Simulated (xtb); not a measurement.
xtb input (GFN2-xTB):

```bash
xtb mol.xyz --gfn 2 --ohess tight --chrg -1 --uhf 0
```
mol.xyz:
```
17

C      2.58089788    -0.12130014    -0.09031150
C      1.23254707     0.64432287    -0.19968764
C      0.03393308    -0.31929033     0.05208224
C     -1.25962029     0.49281170    -0.05016568
C     -2.54313301    -0.47199785     0.10975295
O      0.11158389    -0.87686525     1.38120496
H      2.56385258    -0.89074339    -0.84124266
H      2.70420758    -0.55393990     0.85129156
H      3.39928032     0.56772948    -0.28858188
H      1.11121155     1.09333404    -1.16740982
H      1.22846382     1.43759271     0.62786385
H      0.06489361    -1.12592275    -0.62141814
H     -1.34268084     1.27627936     0.74116429
H     -1.37152191     0.98616743    -1.00739938
H     -2.51875367    -0.88329280     1.10848677
H     -3.40191533     0.13773344    -0.01621408
H     -2.52425550    -1.23545150    -0.61126604
```

Output:

```
           -------------------------------------------------
          |                Calculation Setup                |
           -------------------------------------------------

           -------------------------------------------------
          |                 G F N 2 - x T B                 |
           -------------------------------------------------

        Reference                      10.1021/acs.jctc.8b01176
      * Hamiltonian:
        H0-scaling (s, p, d)           1.850000    2.230000    2.230000
        zeta-weighting                 0.500000
      * Dispersion:
        s8                             2.700000
        a1                             0.520000
        a2                             5.000000
        s9                             5.000000
      * Repulsion:
        kExp                           1.500000    1.000000
        rExp                           1.000000
      * Coulomb:
        alpha                          2.000000
        third order                    shell-resolved
        anisotropic                    true
        a3                             3.000000
        a5                             4.000000
        cn-shift                       1.200000
        cn-exp                         4.000000
        max-rad                        5.000000

          ...................................................
          :                      SETUP                      :
          :.................................................:
          :  # basis functions                  35          :
          :  # atomic orbitals                  35          :
          :  # shells                           23          :
          :  # electrons                        38          :
          :  max. iterations                   250          :
          :  Hamiltonian                  GFN2-xTB          :
          :  restarted?                      false          :
          :  GBSA solvation                  false          :
          :  PC potential                    false          :
          :  electronic temp.          300.0000000     K    :
          :  accuracy                    1.0000000          :
          :  -> integral cutoff          0.2500000E+02      :
          :  -> integral neglect         0.1000000E-07      :
          :  -> SCF convergence          0.1000000E-05 Eh   :
          :  -> wf. convergence          0.1000000E-03 e    :
          :  Broyden damping             0.4000000          :
          :  net charge                         -1          :
          :  unpaired electrons                  0          :
          ...................................................

 iter      E             dE          RMSdq      gap      omega  full diag
   1    -20.6350954 -0.206351E+02  0.393E+00   11.23       0.0  T
   2    -20.7617468 -0.126651E+00  0.175E+00    8.12       1.0  T
   3    -20.7655867 -0.383986E-02  0.978E-01    7.28       1.0  T
   4    -20.7660783 -0.491608E-03  0.269E-01    6.98       1.0  T
   5    -20.7661750 -0.967463E-04  0.990E-02    7.09       1.0  T
   6    -20.7661999 -0.248616E-04  0.241E-02    7.14       1.0  T
[...]

           -------------------------------------------------
          |               Frequency Printout                |
           -------------------------------------------------
 projected vibrational frequencies (cm⁻¹)
eigval :       -0.00    -0.00    -0.00     0.00     0.00     0.00
eigval :       80.49    97.21   163.42   190.97   218.82   286.13
eigval :      373.23   489.03   495.65   778.82   781.18   859.76
eigval :      863.56  1003.42  1008.03  1023.13  1082.76  1090.47
eigval :     1116.73  1221.58  1241.48  1257.92  1278.78  1302.81
eigval :     1309.86  1365.90  1379.26  1388.34  1484.86  1490.42
eigval :     1498.41  1499.71  1512.31  1513.10  2130.76  2873.23
eigval :     2887.03  2921.97  2923.84  2938.82  2948.37  2989.25
eigval :     2990.69  3012.60  3013.78
 reduced masses (amu)
   1: 10.86   2:  9.86   3: 11.71   4: 10.45   5: 10.18   6: 10.83   7:  9.08   8:  7.44
   9:  7.71  10:  2.61  11:  3.20  12:  9.37  13:  9.75  14:  8.47  15:  9.45  16:  7.60
  17:  4.30  18:  4.14  19:  7.85  20:  3.15  21:  4.56  22:  4.56  23:  9.22  24:  7.77
  25:  8.66  26:  9.58  27:  3.45  28:  4.25  29:  5.16  30:  5.07  31:  3.10  32:  2.47
  33:  3.08  34:  3.45  35:  1.97  36:  1.92  37:  1.61  38:  1.64  39:  1.63  40:  1.62
  41:  1.57  42:  1.78  43:  1.78  44:  1.73  45:  1.74  46:  1.66  47:  1.63  48:  1.70
  49:  1.71  50:  1.67  51:  1.67
 IR intensities (km·mol⁻¹)
   1:  9.92   2:  3.98   3: 14.81   4:  5.53   5:  4.98   6:  8.87   7:  6.81   8:  5.73
   9:  4.89  10:  8.15  11:  2.54  12: 13.89  13:  1.94  14:  2.33  15:  0.22  16: 19.96
  17: 26.48  18: 25.48  19: 74.73  20:  1.01  21: 21.22  22: 12.12  23:  9.97  24: 54.07
  25:  3.24  26:171.77  27:  3.30  28: 27.81  29: 96.50  30: 27.82  31: 46.55  32: 66.48
  33:  0.55  34: 75.20  35:  2.14  36: 11.34  37:  2.73  38:  5.31  39:  1.44  40:  3.93
  41:536.31  42:  1.87  43:323.49  44:235.41  45: 27.99  46: 25.35  47:213.81  48: 15.40
  49:187.99  50: 10.48  51: 27.67
 Raman intensities (Ä⁴*amu⁻¹)
   1:  0.00   2:  0.00   3:  0.00   4:  0.00   5:  0.00   6:  0.00   7:  0.00   8:  0.00
   9:  0.00  10:  0.00  11:  0.00  12:  0.00  13:  0.00  14:  0.00  15:  0.00  16:  0.00
  17:  0.00  18:  0.00  19:  0.00  20:  0.00  21:  0.00  22:  0.00  23:  0.00  24:  0.00
  25:  0.00  26:  0.00  27:  0.00  28:  0.00  29:  0.00  30:  0.00  31:  0.00  32:  0.00
  33:  0.00  34:  0.00  35:  0.00  36:  0.00  37:  0.00  38:  0.00  39:  0.00  40:  0.00
  41:  0.00  42:  0.00  43:  0.00  44:  0.00  45:  0.00  46:  0.00  47:  0.00  48:  0.00
  49:  0.00  50:  0.00  51:  0.00
 output can be read by thermo (or use thermo option).
 writing <g98.out> molden fake output.
 recommended (thermochemical) frequency scaling factor: 1.0
           -------------------------------------------------
          |             Thermodynamic Functions             |
           -------------------------------------------------

cs  symmetry found (for desy threshold:  0.10E+00) used in thermo

          ...................................................
          :                      SETUP                      :
          :.................................................:
          :  # frequencies                          45      :
          :  # imaginary freq.                       0      :
          :  linear?                             false      :
          :  only rotor calc.                    false      :
          :  symmetry                               cs      :
          :  rotational number                       1      :
          :  scaling factor                  1.0000000      :
          :  rotor cutoff                   50.0000000 cm⁻¹ :
          :  imag. cutoff                  -20.0000000 cm⁻¹ :
          :.................................................:

    mode    ω/cm⁻¹     T·S(HO)/kcal·mol⁻¹    T·S(FR)/kcal·mol⁻¹   T·S(vib)
   ------------------------------------------------------------------------
       1     80.49    -1.15652 ( 87.04%)    -0.91523 ( 12.96%)    -1.12524
       2     97.21    -1.04635 ( 93.46%)    -0.85935 (  6.54%)    -1.03412
Note: The following floating-point exceptions are signalling: IEEE_UNDERFLOW_FLAG IEEE_DENORMAL
normal termination of xtb
       3    163.42    -0.74829 ( 99.13%)    -0.70556 (  0.87%)    -0.74792
       4    190.97    -0.66141 ( 99.53%)    -0.65943 (  0.47%)    -0.66140
       5    218.82    -0.58701 ( 99.73%)    -0.61912 (  0.27%)    -0.58709
       6    286.13    -0.44625 ( 99.91%)    -0.53969 (  0.09%)    -0.44634
   ------------------------------------------------------------------------

   temp. (K)  partition function   enthalpy   heat capacity  entropy
                                   cal/mol     cal/K/mol   cal/K/mol   J/K/mol
 298.15  VIB   86.5                 3187.826     21.237     19.409
         ROT  0.172E+06              888.752      2.981     26.940
         INT  0.149E+08             4076.579     24.217     46.349
         TR   0.787E+27             1481.254      4.968     39.290
         TOT                        5557.8326    29.1856    85.6385   358.3116

       T/K    H(0)-H(T)+PV         H(T)/Eh          T*S/Eh         G(T)/Eh
   ------------------------------------------------------------------------
    298.15    0.885697E-02    0.155521E+00    0.406896E-01    0.114831E+00
   ------------------------------------------------------------------------

         :::::::::::::::::::::::::::::::::::::::::::::::::::::
         ::                  THERMODYNAMIC                  ::
         :::::::::::::::::::::::::::::::::::::::::::::::::::::
         :: total free energy         -20.423192184669 Eh   ::
         ::.................................................::
         :: total energy              -20.538023093951 Eh   ::
         :: zero point energy           0.146663566338 Eh   ::
         :: G(RRHO) w/o ZPVE           -0.031832657056 Eh   ::
         :: G(RRHO) contrib.            0.114830909282 Eh   ::
         :::::::::::::::::::::::::::::::::::::::::::::::::::::

optimized geometry written to: xtbopt.xyz

           -------------------------------------------------
          | TOTAL ENERGY              -20.538023093951 Eh   |
          | TOTAL ENTHALPY            -20.382502557628 Eh   |
          | TOTAL FREE ENERGY         -20.423192184669 Eh   |
          | GRADIENT NORM               0.000240623682 Eh/α |
          | HOMO-LUMO GAP               9.187224219756 eV   |
           -------------------------------------------------

------------------------------------------------------------------------
------------------------------------------------------------------------
 total:
 SCF:
 ANC optimizer:
 analytical hessian:
```

It need not be the lowest isomer of its formula. Whether it binds its extra electron was not tested at this geometry.
